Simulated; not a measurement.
A set of 12 reactions (hydrogen abstraction), with CCSD(T)/CBS values in kJ/mol:

| reaction | ΔE |
| --- | --- |
| `C[N](C)[GaH2]` + `[SiH3]`• → `C[N](C)[GaH]`• + SiH₄ | -34.5 |
| `[SbH3]` + `[SiH3]`• → `[SbH2]`• + SiH₄ | -106.4 |
| `C[N](C)[In]([Cl])[Cl]` + `[OH]`• → `[CH2][N](C)[In]([Cl])[Cl]`• + H₂O | -217.0 |
| `CC(F)(F)F` + `F[C](F)F`• → `[CH2]C(F)(F)F`• + `FC(F)F` | -0.4 |
| `N#[C][GeH]([F])[Cl]` + H• → `N#[C][Ge]([F])[Cl]`• + H₂ | -75.2 |
| `[SbH3]` + Cl• → `[SbH2]`• + HCl | -150.0 |
| `C=[CH][SnH2][Cl]` + H• → `C=[CH][SnH][Cl]`• + H₂ | -129.1 |
| `N[SiH2]S[SiH2]N` + `[CH3]`• → `N[SiH]S[SiH2]N`• + CH₄ | -68.6 |
| `NN` + `F[C](F)F`• → `[NH]N`• + `FC(F)F` | -99.7 |
| `C[N](C)[GaH2]` + Cl• → `C[N](C)[GaH]`• + HCl | -78.2 |
| `O[Si](O)(F)F` + Cl• → `[O][Si](O)(F)F`• + HCl | 103.1 |
| `C[N](C)[In]([Cl])[Cl]` + Cl• → `[CH2][N](C)[In]([Cl])[Cl]`• + HCl | -138.0 |

Program: an electronic-structure code. Geometries: PBE0-D4/def2-TZVP. ΔE: electronic, gas phase. CCSD(T)/CBS adds triple-zeta CCSD(T) − MP2 to the extrapolated MP2 energy (def2 sets, frozen cores). This one scheme is used for every species, atoms too. DFT in def2-TZVPP. B3LYP here is the variant with VWN-RPA as its local correlation; programs differ in this. Open shells (•) are unrestricted, without spin–orbit coupling. Spin–orbit coupling would lower the free atoms: a little for Cl. def2 core potentials past Kr. For Ga, Ge, In, Sb, Sn outer-core shells are correlated without core-valence functions, so the limit isn't a true one: a few kJ/mol of doubt a bond, and 10 to 20 or more in all where bonds break to atoms. Scalar relativity is left out up to krypton. Each species was taken in one conformer, which may not be the lowest.

Problem. Give the mean, mean absolute and largest difference (level minus CCSD(T)/CBS, kJ/mol) for: PBE-D4, r2SCAN-D4, PBE0-D4, ωB97X-V, ωB97M-V, PBE, PBE0, B3LYP, HF/def2-TZVPP, MP2/def2-TZVPP, CCSD(T)/def2-TZVPP, HF/def2-QZVPP, MP2/CBS(def2), CCSD/CBS(def2). (An estimate is asked.)

Solution. Computed: 
```json
{"level": "PBE-D4", "mean": "-10.1", "mean absolute": "14.2", "largest": "-24.5"}
{"level": "r2SCAN-D4", "mean": "-7.3", "mean absolute": "10.0", "largest": "-23.7"}
{"level": "PBE0-D4", "mean": "-2.7", "mean absolute": "6.8", "largest": "-15.3"}
{"level": "ωB97X-V", "mean": "1.8", "mean absolute": "5.8", "largest": "18.6"}
{"level": "ωB97M-V", "mean": "-5.7", "mean absolute": "6.3", "largest": "-10.9"}
{"level": "PBE", "mean": "-10.4", "mean absolute": "14.4", "largest": "-24.6"}
{"level": "PBE0", "mean": "-3.0", "mean absolute": "7.0", "largest": "-16.0"}
{"level": "B3LYP", "mean": "-8.3", "mean absolute": "9.7", "largest": "-27.0"}
{"level": "HF/def2-TZVPP", "mean": "15.1", "mean absolute": "24.3", "largest": "61.3"}
{"level": "MP2/def2-TZVPP", "mean": "2.3", "mean absolute": "7.8", "largest": "17.6"}
{"level": "CCSD(T)/def2-TZVPP", "mean": "1.3", "mean absolute": "2.6", "largest": "8.3"}
{"level": "HF/def2-QZVPP", "mean": "15.1", "mean absolute": "24.1", "largest": "61.2"}
{"level": "MP2/CBS(def2)", "mean": "1.0", "mean absolute": "9.1", "largest": "16.8"}
{"level": "CCSD/CBS(def2)", "mean": "1.7", "mean absolute": "2.5", "largest": "5.8"}
```

The largest T1 diagnostic in the set is 0.021, for `[NH]N`• (customary mark 0.045).

CCSD(T)/CBS is a level of theory with its own doubt, and the functionals carry their triple-zeta basis error, so these figures describe this set and don't rank the functionals.

Wall times of runs on species here (2 to 13 atoms): PBE-D4/def2-TZVPP single point (28 runs), 0.1 to 14 s each on 2 to 4 threads, plus one NVIDIA H100 GPU for 4 of the runs; r2SCAN-D4/def2-TZVPP single point (28 runs), 0.2 to 19 s each on 2 to 4 threads, plus one NVIDIA H100 GPU for 4 of the runs; B97M-V/def2-TZVPP single point (25 runs), 0.15 to 75 s each on 2 to 4 threads, plus one NVIDIA H100 GPU for 2 of the runs; CCSD(T)/def2-TZVPP single point (28 runs), 0.1 s to 5.7 min each on 2 to 4 threads, plus one NVIDIA H100 GPU for 5 of the runs; PBE0-D4/def2-TZVP relaxation (28 runs), 0.15 to 59 s each on 2 to 4 threads, plus one NVIDIA H100 GPU for 5 of the runs; PBE0-D4/def2-TZVP vibrational analysis (25 runs), 0.15 s to 2.8 min each on 2 to 4 threads, plus one NVIDIA H100 GPU for 2 of the runs. They ran on various AMD EPYC, Arm Neoverse and Intel Xeon processors (where recorded). Some hosts and some GPUs were shared, and the program was a development build.
